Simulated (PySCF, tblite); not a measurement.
gallane and hydrogen sulfide

A gas-phase complex of gallane and hydrogen sulfide; neutral, singlet. The structure comes from a short search (6 tight-binding starts) and was relaxed by PBE0-D3(BJ)/def2-TZVPD; another way of binding may lie lower. Frequencies by PBE0-D3(BJ)/def2-TZVPD show no clear imaginary mode.

```json
{"part": "1", "name": "gallane", "SMILES": "[GaH3]", "atoms": "1–4", "charge": "0", "multiplicity": "1"}
{"part": "2", "name": "hydrogen sulfide", "SMILES": "S", "atoms": "5–7", "charge": "0", "multiplicity": "1"}
```

```csv
atom,part,x (Å),y (Å),z (Å)
Ga1,1,-0.254,-0.059,0.274
H2,1,1.233,-0.017,0.787
H3,1,-0.773,-1.351,-0.463
H4,1,-1.035,1.294,0.076
S5,2,-1.284,-0.569,2.609
H6,2,-2.505,-0.924,2.174
H7,2,-0.876,-1.846,2.691
```

```
 contact  kind (by geometry)  distance (Å)  angle (°)
Ga1···S5        coordination         2.603          -
```

Interaction energies are complex less parts, with the parts frozen as they stand in it; counterpoise-corrected, in kcal/mol (PySCF).

Task: How strongly do the parts interact, level by level?

Result: 
```json
{"level": "wB97M-D3(BJ)/def2-TZVPD", "interaction": "-11.79", "superposition error removed": "-0.29"}
{"level": "PBE0-D3(BJ)/def2-TZVPD", "interaction": "-14.05", "superposition error removed": "-0.28"}
```

Task: What holds them together? Decompose the wB97M-D3(BJ)/def2-TZVPD energy: frozen parts, their antisymmetrised product, then relaxation.

Result: electrostatic -30.0, Pauli repulsion +38.1, orbital relaxation -18.7, dispersion correction -1.5 kcal/mol, which sum to the value before the counterpoise correction; the Pauli term holds the exchange-correlation of the frozen density too. Of the attraction, 60 % is electrostatic, 37 % is orbital relaxation, 3 % is dispersion correction.

The parts were also relaxed and run alone, at the levels used for the complex: shieldings by PBE0/pcSseg-2; core levels by delta-SCF with SCAN, pcX-2 on the ionised atom and pcseg-1 elsewhere, spin-free X2C (2p3/2 is the spin-free 2p value less a third of a first-order spin-orbit splitting).

Values alone: shielding of Ga1 (ppm): 1153.7; shielding of S5 (ppm): 712.6; S5 2p3/2 core level (eV): 170.37.

Task: How do these values change when the complex forms?

Result: 
```csv
property,alone,in the complex,change
shielding of Ga1 (ppm),1153.7,1502.7,+349.0
shielding of S5 (ppm),712.6,680.3,-32.3
S5 2p3/2 core level (eV),170.37,171.45,+1.07
```

Shieldings and excitations lack spin-orbit coupling, which matters at and next to atoms heavier than Zn.

Timing (inputs of 7 atoms): wall time on one thread of Intel Xeon Platinum 8375C: PBE0/pcSseg-2 NMR shielding in PySCF, 20 s. The hosts were shared with other jobs, which can slow a run.
